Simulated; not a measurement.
Kinetic energies: the exact non-interacting value of the Kohn-Sham orbitals and orbital-free approximations, as 100 (|E| - |E exact|)/|E exact|, negative where the magnitude is too small. Species: Cl5+ [Ne] 3s2; Hg [Hg]; He [He]. Calculated with a radial shooting solver on a logarithmic mesh with Libxc functionals: non-relativistic Kohn-Sham, exchange-only LDA, spin-polarised, spherical densities, point nucleus. Every spin shell is full or empty, so the densities are truly spherical. Functionals are evaluated on that one density, not self-consistently.

functional,Cl5+,Hg,He
exact (hartree),450.341,18395.9,2.72364
Thomas-Fermi,-7.25,-4.62,-11.48
von Weizsacker,-39.18,-64.62,0.00
TF + vW,+53.57,+30.76,+88.52
TF + vW/9,-0.50,-0.69,-0.37
LC94,+0.19,+0.01,-0.67
Pearson,-1.54,-0.84,-5.12
PG1,+24.90,+12.38,+50.86
Ernzerhof,+0.15,-0.48,+2.82

Cost: 3 timed runs behind this needed 0.1 to 0.42 s of wall time each, on one thread (processor not recorded).
